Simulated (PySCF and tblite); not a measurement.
Values are calculated unless marked as measured or tabulated.
# Barrier and rate of a ring inversion

System: C3H8SeSi, numbered as in [CH2:1]1[CH2:2][Se:3][CH2:4][SiH2:5]1.

Motion: inversion of the 5-membered ring (1–2–3–4–5). Level: PBE0/pcSseg-1 + D3(BJ), IEF-PCM acetonitrile on PBE0-D3(BJ)/def2-SVP stationary points, with GFN2-xTB thermal terms. Rates follow Eyring's equation with the number of equivalent paths and no tunnelling. Run with tblite and PySCF.

| point | symmetry | E(GFN2) kcal/mol | E(DFT) kcal/mol | ZPE change kcal/mol | lowest mode cm⁻¹ | dipole D |
| --- | --- | --- | --- | --- | --- | --- |
| start (between envelope and twist) | C1 | 0.0 | 0.0 | 0.00 | 57 | 1.91 |
| saddle (envelope) | C1 | 2.2 | 1.6 | -0.12 | 111i | 2.16 |
| end (between envelope and twist) | C1 | 0.0 | 0.0 | 0.00 | 57 | 1.91 |

* Electronic barrier: 1.6 kcal/mol
* Barrier with zero-point energy: 1.4 kcal/mol
* ΔH‡ (298 K): 1.0 kcal/mol
* ΔS‡ (298 K, symmetry apart): -2.6 cal/(mol K)
* Paths: 2 equivalent paths
* End point: the same structure with atoms interchanged, or its mirror image
* Mean lifetime of the start against this motion at 298 K: 1.7 ps
* Cost: 3.9 min on 1 thread of AMD EPYC 7B13 (shared host) (rough), peak memory 0.87 GiB, launched as `OMP_NUM_THREADS=1 python ens_run.py task.json out`

```json
{"T/K": "200", "ΔG‡ kcal/mol": "1.6", "k s⁻¹": "1.4×10¹¹"}
{"T/K": "250", "ΔG‡ kcal/mol": "1.7", "k s⁻¹": "3.2×10¹¹"}
{"T/K": "298", "ΔG‡ kcal/mol": "1.8", "k s⁻¹": "5.8×10¹¹"}
{"T/K": "350", "ΔG‡ kcal/mol": "1.9", "k s⁻¹": "9.1×10¹¹"}
{"T/K": "400", "ΔG‡ kcal/mol": "2.0", "k s⁻¹": "1.3×10¹²"}
```

ΔG and ΔG‡ leave out symmetry numbers and mirror images; rates count paths: 2 out.

Spin–orbit effects of heavy atoms on shieldings are missing.
